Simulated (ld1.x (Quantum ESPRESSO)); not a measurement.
Scattering properties, RRKJ potential for radium

- Element: radium (Ra)
- Generator: ld1.x (Quantum ESPRESSO) 7.5
- Type: norm-conserving RRKJ (Kleinman–Bylander form)
- Functional: PBEsol
- Relativity: scalar-relativistic
- Frozen core: [Xe] 4f14 5d10
- Valence charge: 10
- Reference configuration: 6s2 6p6 6d0 7s2 7p0
- Partial waves: 6s (bound): rc 2.80 bohr; 6p (bound): rc 2.45 bohr; 6d (bound, empty): rc 3.20 bohr
- Local potential: all-electron potential smoothed inside 2.20 bohr (lloc = -2)
- Core correction: none

Occupied shells without a wave of their own: 7s. They enter only through the test configuration that unscreens the potential.

The phase is arctan(r·u′/u) with u = r·R(r), unwrapped; energies in Ry, scanned from -5 to 5 Ry. A pole is an energy at which the radial function vanishes at the test radius. The pseudo phase is shifted by a multiple of π to meet the all-electron one at the reference energy, and phase errors are pseudo minus all-electron; the curves can meet again beyond the range given. Levels narrower than the energy grid can be missing from the lists of poles.

Problem. For each channel, where are the poles, and over which energies does the pseudopotential scatter like the atom?

Solution.

```tsv
channel	radius (bohr)	reference energy (Ry)	poles, all-electron	poles, pseudo	unbroken range about the reference energy with phases within 0.05 rad	phase error 1 Ry above the reference energy (rad)
s	3.50	-2.57	-2.53, 1.82	-2.53, 1.39, 4.25	below -0.4	-0.001
p	3.50	-1.22	-1.04, 3.15	-1.04, 3.07	below 4.9	-0.001
d	3.50	-0.10	0.77	0.76, 4.51	below 1.9	-0.004
```

Phases in the p channel:

```json
{"E (Ry)": "-5.00", "all-electron": "1.434", "pseudo": "1.434"}
{"E (Ry)": "-4.48", "all-electron": "1.425", "pseudo": "1.425"}
{"E (Ry)": "-3.96", "all-electron": "1.413", "pseudo": "1.413"}
{"E (Ry)": "-3.44", "all-electron": "1.398", "pseudo": "1.398"}
{"E (Ry)": "-2.92", "all-electron": "1.377", "pseudo": "1.377"}
{"E (Ry)": "-2.40", "all-electron": "1.342", "pseudo": "1.342"}
{"E (Ry)": "-1.88", "all-electron": "1.262", "pseudo": "1.262"}
{"E (Ry)": "-1.36", "all-electron": "0.079", "pseudo": "0.078"}
{"E (Ry)": "-0.84", "all-electron": "-1.677", "pseudo": "-1.678"}
{"E (Ry)": "-0.32", "all-electron": "-1.813", "pseudo": "-1.813"}
{"E (Ry)": "0.20", "all-electron": "-1.981", "pseudo": "-1.983"}
{"E (Ry)": "0.72", "all-electron": "-2.524", "pseudo": "-2.546"}
{"E (Ry)": "1.24", "all-electron": "-4.026", "pseudo": "-4.052"}
{"E (Ry)": "1.76", "all-electron": "-4.471", "pseudo": "-4.481"}
{"E (Ry)": "2.28", "all-electron": "-4.608", "pseudo": "-4.615"}
{"E (Ry)": "2.80", "all-electron": "-4.678", "pseudo": "-4.685"}
{"E (Ry)": "3.32", "all-electron": "-4.727", "pseudo": "-4.735"}
{"E (Ry)": "3.84", "all-electron": "-4.771", "pseudo": "-4.782"}
{"E (Ry)": "4.36", "all-electron": "-4.819", "pseudo": "-4.838"}
{"E (Ry)": "4.88", "all-electron": "-4.888", "pseudo": "-4.936"}
```

The run behind this took 3.7 s (wall time) on one thread (processor not recorded).
